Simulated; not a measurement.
All-electron atom: Te VIII in [Kr] 4d7 5s2 (not the ground configuration).

All-electron calculation, Dirac Kohn-Sham, BLYP, spin-unpolarised, spherical densities, point nucleus; open shells fill j = l - 1/2 first. Program: a radial shooting solver on a logarithmic mesh with Libxc functionals.

Energy parts (eV):
| part | energy |
|---|---|
| total | -184532.394 |
| kinetic | 195215.105 |
| electron-nucleus | -443112.351 |
| Hartree | 68060.206 |
| exchange-correlation | -4695.353 |

Orbitals (lengths in bohr, moments of r in powers of bohr):
\begin{tabular}{lrrrr}
orbital & occ. & eigenvalue (eV) & <r^4> & <1/r> \\ \hline
1s1/2 & 2 & -31731.86 & 2.871e-06 & 55.58 \\
2s1/2 & 2 & -4966.888 & 0.0004912 & 12.94 \\
2p1/2 & 2 & -4661.567 & 0.0003146 & 12.93 \\
2p3/2 & 4 & -4386.935 & 0.0003749 & 11.96 \\
3s1/2 & 2 & -1082.441 & 0.02134 & 4.606 \\
3p1/2 & 2 & -956.9968 & 0.02044 & 4.517 \\
3p3/2 & 4 & -905.6966 & 0.02341 & 4.279 \\
3d3/2 & 4 & -684.5831 & 0.01927 & 4.133 \\
3d5/2 & 6 & -673.8361 & 0.02010 & 4.072 \\
4s1/2 & 2 & -275.4563 & 0.5852 & 1.875 \\
4p1/2 & 2 & -231.4667 & 0.7121 & 1.774 \\
4p3/2 & 4 & -221.0669 & 0.8070 & 1.700 \\
4d3/2 & 4 & -149.4807 & 1.342 & 1.485 \\
4d5/2 & 3 & -147.7479 & 1.393 & 1.468 \\
5s1/2 & 2 & -98.6671 & 12.47 & 0.8172 \\
\end{tabular}

The highest occupied level is 5s1/2 at -98.667 eV. Summed over all electrons, <r^2> = 20.15 bohr^2, which gives a Langevin (diamagnetic) susceptibility term of -16 x 10^-6 cm^3/mol.

Time and hardware: the calculation behind this took 0.12 s of wall time on one thread (processor not recorded).
